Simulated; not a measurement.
Basis sets compared for TiBr2(NMe2)2 (C4H12Br2N2Ti). Charge 0, multiplicity 1. Geometry PBE0-D4/def2-SVP. The program on 4 threads of Arm Neoverse V1 on a shared host; times are rough, and most runs start from earlier orbitals.

```xyz
21

Ti    0.294    0.490    1.075
Br    1.370    2.598    1.372
Br    0.059   -0.729    3.124
N     1.319   -0.518   -0.077
C     2.634   -0.807    0.448
C     1.062   -1.046   -1.388
H     2.795   -1.896    0.550
H     2.763   -0.363    1.449
H     3.426   -0.391   -0.202
H     0.052   -0.772   -1.721
H     1.785   -0.649   -2.125
H     1.149   -2.149   -1.403
N    -1.324    0.690    0.223
C    -1.890    1.873   -0.376
C    -2.166   -0.485    0.175
H    -2.109    1.707   -1.447
H    -1.195    2.719   -0.291
H    -2.838    2.154    0.120
H    -1.661   -1.347    0.639
H    -3.113   -0.324    0.722
H    -2.412   -0.755   -0.869
```

The 6-31G sets use Cartesian d functions.

Binding counts from free atoms (Ti triplet, Br doublet, N quartet, C triplet, H doublet) in the same basis, without a counterpoise term.

| level | functions | energy (Eh) | HOMO (eV) | LUMO (eV) | binding per atom (eV) | wall time |
| --- | --- | --- | --- | --- | --- | --- |
| HF/STO-3G | 96 | -6193.5625 | -7.60 | 6.92 | 3.75 | 1.4 s |
| HF/6-31G | 165 | -6259.8407 | -9.95 | 1.85 | 2.56 | 5.5 s |
| PBE-D4/def2-SVP | 239 | -6264.8842 | -5.59 | -2.88 | 4.09 | 7.5 s |
| PBE0-D4/def2-SVP | 239 | -6265.0997 | -6.89 | -2.03 | 3.97 | 12 s |

Q: Estimate the rows for PBE-D4/def2-TZVP (with forces), PBE0-D4/def2-TZVP.

A: 
```
                         level  functions  energy (Eh)  HOMO (eV)  LUMO (eV)  binding per atom (eV)  wall time
PBE-D4/def2-TZVP (with forces)        399   -6265.9121      -5.75      -3.01                      –       15 s
             PBE0-D4/def2-TZVP        399   -6266.1207      -6.97      -2.07                   3.93       32 s
```
